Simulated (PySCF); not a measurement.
Unrelated species, one level of theory. The calculation used TDDFT PBE0/def2-SVPD, vertical, gas phase, core orbitals frozen in the response (PySCF). Geometries: GFN2-xTB; one conformer of each isolated species. Triplets are in the Tamm–Dancoff approximation.

Question: Rank by computed LUMO energy, highest first.
A. `CC#CC1CC1`
B. `C=C=C=C(C)C`
C. `C1=CCCC=C1`
D. `C[Si@@H]1[SiH2][SiH2][Si@H]1F`
E. `CC=C=CCC`
F. `C=C(C)C#CC`

Answer: A (0.81 eV), E (0.41 eV), F (-0.42 eV), C (-0.70 eV), B (-1.15 eV), D (-2.00 eV).

```csv
SMILES,LUMO (eV),S1 (eV),f (S1),first f ≥ 0.01 (nm),α (au),S1 mainly
CC#CC1CC1,0.81,6.22,0.002,181,70.4,H→L+1 (40%)
CC=C=CCC,0.41,5.84,0.000,183,78.8,H→L+1 (32%)
C=C(C)C#CC,-0.42,5.34,0.000,220,76.0,H-1→L (98%)
C1=CCCC=C1,-0.70,4.77,0.116,260,67.7,H→L (98%)
C=C=C=C(C)C,-1.15,4.32,0.000,237,86.5,H-1→L (99%)
C[Si@@H]1[SiH2][SiH2][Si@H]1F,-2.00,3.99,0.002,209,128.4,H→L (99%)
```

H and L stand for HOMO and LUMO.

- `CC#CC1CC1`: Löwdin shares by element: HOMO carbon 79% or more (atoms not listed hold the other 21%); LUMO carbon 53% or more (atoms not listed hold the other 47%).
- `CC=C=CCC`: Löwdin shares by element: HOMO carbon 82% or more (atoms not listed hold the other 18%); LUMO carbon 57% or more (atoms not listed hold the other 43%).
- `C=C(C)C#CC`: Löwdin shares by element: HOMO carbon 84% or more (atoms not listed hold the other 16%); LUMO carbon 77% or more (atoms not listed hold the other 23%).
- `C1=CCCC=C1`: Löwdin shares by element: HOMO carbon 77% or more (atoms not listed hold the other 23%); LUMO carbon 77% or more (atoms not listed hold the other 23%).
- `C=C=C=C(C)C`: Löwdin shares by element: HOMO carbon 81% or more (atoms not listed hold the other 19%); LUMO carbon 79% or more (atoms not listed hold the other 21%).
- `C[Si@@H]1[SiH2][SiH2][Si@H]1F`: Löwdin shares by element: HOMO silicon 78% (atoms not listed hold the other 22%); LUMO silicon 73% (atoms not listed hold the other 27%).

Run times: 6 timed runs behind this (TDDFT PBE0/def2-SVPD; inputs of 14 to 16 atoms) took 18 to 69 s of wall time each (median 30 s), on one thread of various AMD EPYC and Arm Neoverse processors (where recorded). Some hosts were shared with other jobs, which can slow a run.
